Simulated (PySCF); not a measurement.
Compound: CH₁₀FNSi₄ (charge +1 and doublet state).
Geometry (GFN2-xTB, Å), atoms numbered from 1 in this order:
```
atom  x, y, z in Å
F1    -3.5804   -0.2164   -0.2121
Si2   -2.4117    0.4513    0.6411
Si3   -0.5536   -0.1905   -0.7636
C4    -0.0989   -1.9797   -0.2592
Si5    1.4132   -1.2477    0.6955
N6     0.8161    0.3503    0.1394
Si7    1.5674    1.9383    0.3450
H8    -2.5766    1.8905    0.5638
H9    -2.3893   -0.2175    1.9291
H10   -0.6919    0.3673   -2.1051
H11   -0.8333   -2.5213    0.3298
H12    0.1560   -2.6169   -1.1007
H13    2.6921   -1.5238    0.0636
H14    1.3592   -1.3096    2.1480
H15    2.3290    1.8218    1.5802
H16    2.3750    2.1697   -0.8478
H17    0.4209    2.8463    0.4409
```

The hyperfine couplings belong to this conformer and change with its torsions.

Identity: `[SiH3][N+]1[Si@H]([SiH2]F)C[SiH2]1` [radical] (charge +1).

Computed with PySCF 2.14.0, UKS B3LYP, pcH-1 on C F H N Si, non-relativistic, mean-field spin-orbit, GIAO. Geometry: GFN2-xTB, one conformer, isolated ion. Couplings are sensitive to structure, and on GFN2-xTB geometries they can be far from those on DFT ones, by a factor of two or more for some ions and for spin on atoms past the first row. No stability test was run, so a lower SCF solution isn't excluded.

Problem. Break the g tensor into its mass correction, gauge correction and orbital-Zeeman/spin–orbit terms.

Solution. 
| Δg (ppt) | 1 | 2 | 3 |
| --- | --- | --- | --- |
| relativistic mass correction | -0.19 | -0.19 | -0.19 |
| gauge correction | 0.00 | 0.04 | 0.04 |
| orbital Zeeman/spin–orbit | 0.02 | 4.74 | 5.73 |
| total | -0.17 | 4.59 | 5.59 |

So g = 2.00215, 2.00691, 2.00790 and g_iso = 2.00565; the tensor is rhombic: the two nearest values differ by 17 % of g3 − g1. Axes: g1 points within 3° of the Si2–Si3 bond and g3 points within 9° of the F1–Si2 bond.

Problem. What are the electron Larmor frequencies g μB B/h along the three axes at 1200 mT?

Solution. 33.6271, 33.7070, 33.7237 GHz for g1, g2 and g3, a range of 96.7 MHz.

Problem. Average each term over the three axes. Which is largest in size?

Solution. The orbital-Zeeman/spin–orbit term 3.50, the mass correction -0.19 and the gauge correction 0.03 ppt, for a total of 3.33 ppt. The orbital-Zeeman/spin–orbit term is the largest in size. The mass correction is the same along every axis, so the anisotropy comes from the other two: their spans along these axes are 0.04 (gauge) and 5.72 ppt (orbital Zeeman/spin–orbit).

Problem. In a frozen sample, at which fields do the three g values resonate at 9.5, 34, 94 and 263 GHz (hyperfine left aside), and which band first spreads them over more than twice a line width of 1.0 mT?

Solution. 
| band | GHz | B(g3) mT | B(g2) mT | B(g1) mT | spread mT |
| --- | --- | --- | --- | --- | --- |
| X | 9.5 | 338.04 | 338.21 | 339.01 | 0.97 |
| Q | 34.0 | 1209.83 | 1210.43 | 1213.31 | 3.48 |
| W | 94.0 | 3344.82 | 3346.48 | 3354.44 | 9.62 |
| J | 263.0 | 9358.39 | 9363.03 | 9385.30 | 26.91 |

The spread grows in proportion to the frequency. Q band is the first where it exceeds 2.0 mT.

The largest Mulliken spin populations are on N6 (+0.46), Si2 (+0.21), Si3 (+0.08) and C4 (+0.06).

The HOMO–LUMO gaps are 6.26 eV among the α and 2.57 eV among the β orbitals.

The PySCF run behind this (17 atoms in its input) took 4.8 min of wall time on one thread of Arm Neoverse N1, with a peak memory of 1.2 GiB. The host was shared, so the time is rough.
